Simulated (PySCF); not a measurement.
Spectrum to structure. Method used: TDDFT PBE0/def2-SVPD, vertical, gas phase, core orbitals frozen in the response (PySCF). Geometries: GFN2-xTB, one conformer each.

```
state  E (eV)       f
   S1    4.75  0.0048
   S2    6.17   0.047
   S3    6.59   0.013
   S4    6.66   0.158
   S5    7.19   0.103
   S6    7.20  0.0058
   S7    7.46   0.014
   S8    7.62   0.017
```

Orbital energies (eV): HOMO-3 -10.22, HOMO-2 -8.74, HOMO-1 -8.19, HOMO -7.06, LUMO -0.58, LUMO+1 0.24, LUMO+2 0.64.

Problem. Which candidate is it? All have the formula C5H8FN.
A. `CCC[C@H](F)C#N`
B. `C/N=C(C)/C=C/F`
C. `C(=C)[C@@H](F)/C=N\C`

Solution. C. Its S1 lies at 4.75 eV; the nearest of the others has S1 at 4.10 eV. S1 is HOMO→LUMO (83%), HOMO→LUMO+1 (12%). Löwdin shares by element: HOMO nitrogen 48%, carbon 28% or more (atoms not listed hold the other 24%); LUMO carbon 51% or more, nitrogen 23% (atoms not listed hold the other 26%). At the same level the other candidates give, for their lowest levels:
- `CCC[C@H](F)C#N`: 7.29 eV (f 0.000); 8.04 eV (f 0.004); 8.34 eV (f 0.008); 8.41 eV (f 0.013); 8.55 eV (f 0.001); T1 6.26 eV; HOMO -9.62, LUMO -0.30 eV
- `C/N=C(C)/C=C/F`: 4.10 eV (f 0.000); 5.26 eV (f 0.291); 6.56 eV (f 0.006); 6.59 eV (f 0.015); 7.05 eV (f 0.041); T1 3.05 eV; HOMO -6.98, LUMO -1.24 eV

Conformer computed: `[CH2:1]=[CH:2][C@@H:3]([F:4])/[CH:5]=[N:6]\[CH3:7]`: C1–C2–C3–F4 -14°, C2–C3–C5–N6 78°.
Triplets come from the Tamm–Dancoff approximation.

Timing: 3 timed runs behind this (TDDFT PBE0/def2-SVPD; inputs of 15 atoms) needed 22 to 35 s of wall time each, on one thread of Arm Neoverse V1 or Arm Neoverse V2 (where recorded). Some hosts were shared with other jobs.
